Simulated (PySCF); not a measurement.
Isomers of C7H5FO. Level of theory: PBE0-D3(BJ)/def2-SVP geometry optimisation, gas phase in PySCF 2.14.0. Energies are electronic, without zero-point or thermal terms, for one conformer each. No frequencies were run at this level. Point groups hold within 0.08 Å.

Question: Rank from lowest to highest electronic energy at this level (kcal/mol).
A. `[O:1]=[CH:2][c:3]1[cH:4][cH:5][c:6]([F:7])[cH:8][cH:9]1` with O1–C2–C3–C4 -1°
B. `[O:1]=[CH:2][c:3]1[cH:4][cH:5][cH:6][c:7]([F:8])[cH:9]1` with O1–C2–C3–C4 0°

Answer: A (0.0), B (1.0).

Neighbours under 2.5 kcal/mol apart (O=Cc1ccc(F)cc1 and O=Cc1cccc(F)c1) can change places with a better method, another conformer or zero-point energy.

```csv
SMILES,E (Eh),E rel (kcal/mol),dipole (D),point group,"A, B, C (MHz)"
O=Cc1ccc(F)cc1,-444.00585,0.0,2.20,Cs,"5108, 978.7, 821.4"
O=Cc1cccc(F)c1,-444.00432,1.0,1.95,Cs,"3684, 1116, 856.6"
```

How do the relative energies change in single points at PBE0/pcSseg-1 (no added dispersion term) on the same geometries?

```csv
SMILES,PBE0-D3(BJ)/def2-SVP (kcal/mol),PBE0/pcSseg-1 (kcal/mol),shift
O=Cc1ccc(F)cc1,0.0,0.0,0.0
O=Cc1cccc(F)c1,1.0,1.0,0.0
```

Each column counts from its own lowest isomer. The order is unchanged; the largest shift is 0.0 kcal/mol.

Wall time of the runs with 14 atoms in the input: PBE0/pcSseg-1 NMR shielding (2 runs), 20 s each; PBE0-D3(BJ)/def2-SVP geometry optimisation (2 runs), 47 to 93 s each. They ran on one thread (processor not recorded). Each time covers all that its run computed.
